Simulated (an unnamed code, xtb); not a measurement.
One start relaxed at several levels (xtb for GFN2-xTB, else the unnamed code in def2-TZVP; the unnamed code runs restricted): H6S2Si2, drawn as [SiH3][SiH](S)S.

```xyz
10

S      1.9124    -1.2042     0.7894
S     -1.5552    -1.7010     0.6470
Si    -0.1580     1.3020    -0.6941
Si     0.1430    -0.8884    -0.3836
H      1.4001    -0.4488     1.8605
H     -1.3629    -0.8446     1.7471
H     -0.3058     1.9592     0.6128
H      1.0064     1.8597    -1.3975
H     -1.3716     1.5190    -1.4951
H      0.2917    -1.5530    -1.6866
```
Charge 0, spin multiplicity 1.

Bonds are judged by distance (1.2 times the sum of covalent radii, 1.32 for bridging hydrogen, 1.5 where pieces are held stiffly; atoms across a flat four-ring of two O, N, S or halogen bridges, and doubly bridged s-block atoms, are not joined).

| level | first stationary point | lowering from it (kcal/mol) | final structure | point group | Si–Si bonds (Å) | S–Si bonds (Å) | Si–H bonds (Å) | lowest mode (cm⁻¹) | rough cost (core-s, shared machine) |
|---|---|---|---|---|---|---|---|---|---|
| GFN2-xTB | flat minimum, with a mode at 21i cm⁻¹ along which no lower structure was found | 0.0 | same bonds | Cs | 2.326 | 2.173 | 1.452 to 1.468 | 21i | - |
| PBE | minimum | 0.0 | same bonds | Cs | 2.347 | 2.160 | 1.494 to 1.499 | 76 | 200 |
| PBE0 | minimum | 0.0 | same bonds | Cs | … | … | … | 79 | 400 |

Q: Estimate the withheld PBE0 entries.

A: 
- PBE0, Si–Si bonds (Å): 2.338
- PBE0, S–Si bonds (Å): 2.144
- PBE0, Si–H bonds (Å): 1.484 to 1.490

PBE: Another start of this set ends 11.8 kcal/mol lower at this level ([SiH3]S[SiH2]S; C1).
PBE0: Another start of this set ends 13.2 kcal/mol lower at this level ([SiH3]S[SiH2]S; C1).
